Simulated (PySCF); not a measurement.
A calculated (wB97X-V, PySCF 2.14, cc-pVDZ-X2C, the spin-free X2C one-electron Hamiltonian (Gaussian nucleus)) atom or ion has these occupied shells.

| shell | electrons | orbital energy (eV) | rms radius, mean of both spins (bohr) |
| --- | --- | --- | --- |
| 1s α | 1 | -124925.9 | 0.0145 |
| 1s β | 1 | -124925.8 | 0.0145 |
| 2s α | 1 | -23697.6 | 0.0589 |
| 2s β | 1 | -23697.6 | 0.0589 |
| 2p α | 3 | -19663.6 | 0.0560 |
| 2p β | 3 | -19663.5 | 0.0560 |
| 3s α | 1 | -6085.4 | 0.150 |
| 3s β | 1 | -6084.7 | 0.150 |
| 3p α | 3 | -4965.9 | 0.156 |
| 3p β | 3 | -4965.1 | 0.156 |
| 3d α | 5 | -3960.9 | 0.144 |
| 3d β | 5 | -3960.2 | 0.144 |
| 4s α | 1 | -1610.4 | 0.323 |
| 4s β | 1 | -1609.9 | 0.323 |
| 4p α | 3 | -1241.4 | 0.349 |
| 4p β | 3 | -1241.0 | 0.349 |
| 4d α | 5 | -862.45 | 0.365 |
| 4d β | 5 | -861.97 | 0.365 |
| 4f α | 7 | -478.17 | 0.361 |
| 4f β | 7 | -477.30 | 0.361 |
| 5s α | 1 | -389.50 | 0.664 |
| 5s β | 1 | -387.01 | 0.664 |
| 5p α | 3 | -272.64 | 0.746 |
| 5p β | 3 | -269.37 | 0.746 |
| 5d α | 5 | -147.11 | 0.879 |
| 5d β | 5 | -142.61 | 0.879 |
| 6s α | 1 | -84.170 | 1.46 |
| 6s β | 1 | -80.829 | 1.46 |
| 6p α | 3 | -54.190 | 1.78 |
| 6p β | 3 | -51.778 | 1.78 |
| 5f α | 6 | -35.182 | 1.34 |

Task: Name the element and its charge.

Result: Am(3+) (americium, charge +3), in [Rn] 5f6, high-spin 7F determinant.
